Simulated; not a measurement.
`C[SiH](S)C=O` + `N[SiH3]` → `C[SiH](S)N[SiH3]` + `C=O`  (ligand exchange at the Si–C bond)

Isolated molecules relaxed with PBE0-D4/def2-TZVP; ΔE leaves out vibrations. CBS: MP2 limit from def2 TZ/QZ plus the TZ coupled-cluster correction, frozen cores. This one scheme is used for every species. DFT in def2-TZVPP. Each species was taken in one conformer, which may not be the lowest.

CCSD(T)/CBS gives -83.7 kJ/mol.

(1) Another level gave -85.6 kJ/mol. Which?
A. PBE/def2-TZVPP
B. PBE0/def2-TZVPP
C. CCSD/def2-TZVPP
D. PBE0-D4/def2-TZVPP

Largest T1 diagnostic among the species: 0.015.

Answers

(1) C. CCSD/def2-TZVPP -85.6, PBE0-D4 -77.0, PBE0 -71.8, PBE -63.5 kJ/mol.

From PBE to PBE0 (25 % exact exchange), in def2-TZVPP and without D4, ΔE moves by −8.3 kJ/mol. The D4 term adds −9.0 kJ/mol with B3LYP and −5.1 kJ/mol with PBE0; it sums over pairs of atoms, weighted by their polarisabilities, and B3LYP, whose exchange is more repulsive, gets the larger term.

B3LYP here is the variant with VWN-RPA as its local correlation; programs differ in this.

CCSD(T)/CBS has its own doubt, a few kJ/mol and more with outer-core shells, so smaller differences from it don't rank the levels.

Wall-clock times of runs on species here: PBE0-D4/def2-TZVP relaxation (4 runs), 4 to 82 s each. They ran on 2 to 4 threads of various AMD EPYC and Arm Neoverse processors (where recorded), plus one NVIDIA H100 GPU for one of the runs. Some shared hosts and GPUs; development build.
